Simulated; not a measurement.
Hf2+, 70 electrons, occupied as [Xe] 4f14 5d2 (the NIST ground configuration). Method: Dirac Kohn-Sham, BP86, spin-unpolarised, spherical densities, point nucleus; open shells fill j = l - 1/2 first; computed with a radial shooting solver on a logarithmic mesh with Libxc functionals.

Normalised radial functions P(r) = r R(r) (large component), r in bohr:

```
   r/bohr * 4f7/2 (the largest magnitude, 1.2, reaches the edge; | marks zero)
 0.002339 *
  0.00317 *
 0.004262 *
 0.005776 *
 0.007828 *
  0.01061 *
  0.01426 *
  0.01933 *
   0.0262 *
  0.03551 *
  0.04774 |*
  0.06469 | *
  0.08768 |    *
   0.1188 |         *
   0.1598 |                  *
   0.2165 |                               *
   0.2934 |                                             *
   0.3977 |                                                      *
   0.5347 |                                                      *
   0.7246 |                                             *
   0.9821 |                               *
    1.331 |                  *
    1.789 |         *
    2.425 |   *
    3.287 |*
    4.455 *
    5.989 *
    8.117 *
```

4f7/2: eigenvalue -30.927 eV, 0 radial nodes, <r> = 0.683 bohr, 90 % of the charge inside 1.16 bohr.

Timing: the calculation behind this took 0.22 s of wall time on one thread (processor not recorded).
